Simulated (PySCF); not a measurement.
## Fine-structure interval of At⁴⁺ by level of theory

At⁴⁺ [Xe] 4f14 5d10 6s2 6p1 [6p1/2^1, M_J = 1/2] → At⁴⁺ [Xe] 4f14 5d10 6s2 6p1 [6p3/2^1, M_J = 3/2], as a difference of total energies. All numbers are calculated (PySCF 2.14, the two-component X2C-1e Hamiltonian, in x2c-SVPall-2c). Correlated levels: [Kr] 4d10 4f14 frozen; the 22 highest virtual spinors dropped. "Screened" scales the spin-orbit matrix elements by Boettger's factors to mimic the two-electron term; Breit and QED terms are absent.

```json
{"method": "GHF (screened spin-orbit)", "fine-structure interval (cm⁻¹)": "37895"}
{"method": "GMP2 (screened spin-orbit)", "fine-structure interval (cm⁻¹)": "35421"}
{"method": "GHF (bare spin-orbit)", "fine-structure interval (cm⁻¹)": "38941"}
```
